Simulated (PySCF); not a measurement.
Intended: C4H12Cl2In2, singlet, geometry from GFN2-xTB (such geometries of metal compounds can be far from the true shape) (all electrons, no relativity), PBE/STO-3G (PySCF).

The PySCF input:
```python
from pyscf import gto, scf, dft

mol = gto.M(
    atom='''
In    1.89096185   -0.00488141    0.01005390
In   -1.88991289    0.00471169   -0.00913593
Cl    0.00410122    1.69139613   -0.00408697
C     2.47677486   -0.00824460    2.15225982
H     2.94577769   -0.95734626    2.40256904
H     1.57316766    0.12374686    2.74483768
H     3.16930646    0.80615790    2.35207604
C     2.50488766   -0.00435761   -2.12423975
H     3.15169461   -0.85501649   -2.32650427
H     3.03131128    0.91905587   -2.35557973
H     1.60312686   -0.07573299   -2.72994236
Cl   -0.00379857   -1.69197759   -0.00280492
C    -2.49776464    0.01219372    2.12694905
H    -3.20867488   -0.78853406    2.31713529
H    -2.95032858    0.96996773    2.37470186
H    -1.60349268   -0.13934638    2.72897735
C    -2.48952997    0.00220526   -2.14725077
H    -3.01495375   -0.92128757   -2.38064291
Hh    -1.58452721    0.07296042   -2.74812521
H    -3.13515913    0.85279603   -2.35363062
''',
    basis='sto-3g',
    charge=0,
    spin=0,
    verbose=3,
)

mf = dft.RKS(mol)
mf.xc = 'pbe'
mf.kernel()
```

Output, abridged:

```
Traceback (most recent call last):
  File "input.py", line 3, in <module>
  File "site-packages/pyscf/gto/mole.py", line 119, in M
  File "site-packages/pyscf/gto/mole.py", line 2558, in build
  File "site-packages/pyscf/gto/mole.py", line 394, in format_atom
  File "site-packages/pyscf/gto/mole.py", line 394, in <listcomp>
  File "site-packages/pyscf/gto/mole.py", line 373, in str2atm
  File "site-packages/pyscf/data/elements.py", line 1218, in _atom_symbol
RuntimeError: Unsupported atom symbol HH
```

**Question.** Diagnose this run.

**Answer.** The element symbol of atom 19 was typed as Hh. The run stops with an error: `RuntimeError: Unsupported atom symbol HH`. Mend: type H.
```diff
     atom='''
-In    1.89096185   -0.00488141    0.01005390
-In   -1.88991289    0.00471169   -0.00913593
-Cl    0.00410122    1.69139613   -0.00408697
-C     2.47677486   -0.00824460    2.15225982
-H     2.94577769   -0.95734626    2.40256904
-H     1.57316766    0.12374686    2.74483768
-H     3.16930646    0.80615790    2.35207604
-C     2.50488766   -0.00435761   -2.12423975
-H     3.15169461   -0.85501649   -2.32650427
-H     3.03131128    0.91905587   -2.35557973
-H     1.60312686   -0.07573299   -2.72994236
-Cl   -0.00379857   -1.69197759   -0.00280492
-C    -2.49776464    0.01219372    2.12694905
-H    -3.20867488   -0.78853406    2.31713529
-H    -2.95032858    0.96996773    2.37470186
-H    -1.60349268   -0.13934638    2.72897735
-C    -2.48952997    0.00220526   -2.14725077
-H    -3.01495375   -0.92128757   -2.38064291
-Hh    -1.58452721    0.07296042   -2.74812521
-H    -3.13515913    0.85279603   -2.35363062
+In    1.890962   -0.004881    0.010054
+In   -1.889913    0.004712   -0.009136
+Cl    0.004101    1.691396   -0.004087
+C     2.476775   -0.008245    2.152260
+H     2.945778   -0.957346    2.402569
+H     1.573168    0.123747    2.744838
+H     3.169306    0.806158    2.352076
+C     2.504888   -0.004358   -2.124240
+H     3.151695   -0.855016   -2.326504
+H     3.031311    0.919056   -2.355580
+H     1.603127   -0.075733   -2.729942
+Cl   -0.003799   -1.691978   -0.002805
+C    -2.497765    0.012194    2.126949
+H    -3.208675   -0.788534    2.317135
+H    -2.950329    0.969968    2.374702
+H    -1.603493   -0.139346    2.728977
+C    -2.489530    0.002205   -2.147251
+H    -3.014954   -0.921288   -2.380643
+H    -1.584527    0.072960   -2.748125
+H    -3.135159    0.852796   -2.353631
 ''',
```
The mended run converges to -12436.27435 Eh.
